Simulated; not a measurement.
Cost and result for the atomization energy of C₃H₁₀BrGaO₂Si, SMILES `CC(C)[O][Ga]([Br])[O][SiH3]` (18 atoms, 17 bonds).

Cartesian coordinates in Å:
```
C 2.338 -0.285 -1.704
C 0.865 -0.387 -1.375
C 0.323 -1.786 -1.586
O 0.709 -0.003 -0.012
Ga -0.799 0.629 0.634
Br -2.581 1.092 -0.701
O -0.889 0.938 2.363
Si -1.990 1.538 3.417
H 2.913 -0.962 -1.067
H 2.520 -0.550 -2.748
H 2.699 0.732 -1.536
H 0.309 0.306 -2.023
H 0.467 -2.109 -2.620
H 0.837 -2.491 -0.927
H -0.748 -1.828 -1.370
H -1.336 1.657 4.744
H -2.469 2.878 2.983
H -3.165 0.631 3.529
```

Charge 0, multiplicity 1. Correlated methods include outer-core shells of Br, Ga, which these sets cover unevenly. Scalar relativity is left out up to krypton. Geometry: relaxed with PBE0-D4/def2-TZVP. It is one conformer, not always the lowest. Program: an electronic-structure code. All runs use 4 threads of an AMD EPYC 7R13 on a shared host and a share of an NVIDIA H100 80 GB. Times are those of one run each, without the atoms' runs, and a repeat can differ threefold. Electronic energies, without spin–orbit coupling; frozen cores. CCSD(T)/CBS adds CCSD(T) − MP2 in def2-TZVPP to the MP2 limit, and its time is that of the two runs behind it. T1 = 0.012. With those shells the extrapolation isn't a true limit. B3LYP takes the VWN-RPA correlation (the form of Gaussian; ORCA's B3LYP/G).

CCSD(T)/CBS is a level of theory with its own doubt, some kJ/mol a heavy atom from the limit and from the frozen cores, so smaller differences don't rank the functionals.

| level | functions | wall time |
| --- | --- | --- |
| r2SCANh-D4/def2-TZVPP | 433 | 4 s |
| BLYP-D4/def2-TZVPP | 433 | 5.5 s |
| PBE0-D4/def2-TZVPP | 433 | 6 s |
| BHLYP-D4/def2-TZVPP | 433 | 6.5 s |
| CCSD(T)/def2-SVP | 202 | 7 s |
| B3LYP-D4/def2-TZVPP (with forces) | 433 | 7.5 s |
| PBE-QIDH/def2-TZVPP | 433 | 7.5 s |
| B97M-V/def2-TZVPP | 433 | 8 s |
| B2PLYP/def2-TZVPP | 433 | 8.5 s |
| r2SCAN-D4/def2-TZVPP (with forces) | 433 | 9 s |
| MP2/def2-QZVPP | 833 | 15 s |
| CCSD(T)/def2-TZVPP | 433 | 33 s |
| CCSD(T)/CBS(def2) | – | 48 s |

What atomization energy does each give, and how far from CCSD(T)/CBS? (Best estimate.)

Computed: 
| level | atomization (kcal/mol) | difference from CCSD(T)/CBS | per bond |
| --- | --- | --- | --- |
| r2SCANh-D4/def2-TZVPP | 1582.4 | -10.2 | -0.6 |
| BLYP-D4/def2-TZVPP | 1570.9 | -21.7 | -1.3 |
| PBE0-D4/def2-TZVPP | 1581.5 | -11.1 | -0.7 |
| BHLYP-D4/def2-TZVPP | 1541.9 | -50.7 | -3.0 |
| CCSD(T)/def2-SVP | 1509.4 | -83.2 | -4.9 |
| B3LYP-D4/def2-TZVPP (with forces) | 1578.0 | -14.6 | -0.9 |
| PBE-QIDH/def2-TZVPP | 1579.9 | -12.7 | -0.7 |
| B97M-V/def2-TZVPP | 1586.3 | -6.3 | -0.4 |
| B2PLYP/def2-TZVPP | 1567.2 | -25.4 | -1.5 |
| r2SCAN-D4/def2-TZVPP (with forces) | 1591.6 | -1.0 | -0.1 |
| MP2/def2-QZVPP | 1605.1 | 12.5 | 0.7 |
| CCSD(T)/def2-TZVPP | 1555.7 | -36.9 | -2.2 |
| CCSD(T)/CBS(def2) | 1592.6 | 0.0 | 0.0 |

At CCSD(T), def2-SVP lies −83.2 kcal/mol from the extrapolated value and def2-TZVPP −36.9 kcal/mol: correlation converges slowly with the basis, and small sets miss more of it in the bonded molecule than in its fragments. From r2SCAN to r2SCAN0 (25 % exact exchange), in def2-TZVPP and without D4, the atomization energy moves by −22.8 kcal/mol: exact exchange takes away binding that semilocal exchange gives to molecules. In def2-TZVPP, CCSD(T) changes the Hartree–Fock value by +383.4 kcal/mol (the triples alone add +22.4 kcal/mol) and MP2 changes it by +410.9 kcal/mol; breaking electron pairs costs correlation energy, which Hartree–Fock lacks.
